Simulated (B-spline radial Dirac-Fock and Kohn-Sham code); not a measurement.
**Relativistic shifts of the levels of Lr³⁴⁺**

System: Lr³⁴⁺ in the configuration [Xe] 4f14 5d1.

Both columns are ΔSCF binding energies of the configuration average from a B-spline atomic structure program: non-relativistic Hartree-Fock with a point nucleus, and Dirac-Fock with a finite nucleus and the Coulomb interaction alone, averaged over the two j levels with weights 2j+1.

| shell | Hartree-Fock (eV) | Dirac-Fock (eV) | shift (eV) | shift (%) |
| --- | --- | --- | --- | --- |
| 1s | 128781.2 | 155169.4 | +26388.18 | +20.49 |
| 2s | 23900.3 | 31363.5 | +7463.18 | +31.23 |
| 2p | 23216.0 | 25826.3 | +2610.30 | +11.24 |
| 3s | 7093.4 | 9061.1 | +1967.69 | +27.74 |
| 3p | 6752.8 | 7519.9 | +767.04 | +11.36 |
| 3d | 6123.6 | 6099.9 | -23.68 | -0.39 |
| 4s | 2670.1 | 3246.7 | +576.67 | +21.60 |
| 4p | 2504.6 | 2726.9 | +222.30 | +8.88 |
| 4d | 2196.3 | 2191.8 | -4.49 | -0.20 |
| 4f | 1769.7 | 1713.4 | -56.32 | -3.18 |
| 5s | 1296.0 | 1485.4 | +189.41 | +14.61 |
| 5p | 1214.4 | 1287.1 | +72.76 | +5.99 |
| 5d | 1083.9 | 1083.9 | +0.07 | +0.01 |

Relativity binds 1s, 2s, 2p, 3s, 3p, 4s, 4p, 5s, 5p, 5d more strongly, among those listed most of all 2s in relative terms, and 3d, 4d, 4f more weakly, because the contracted s and p shells screen the nucleus better.

Values without a named source are computed, but for edge energies of neutral atoms, which are taken from tables.
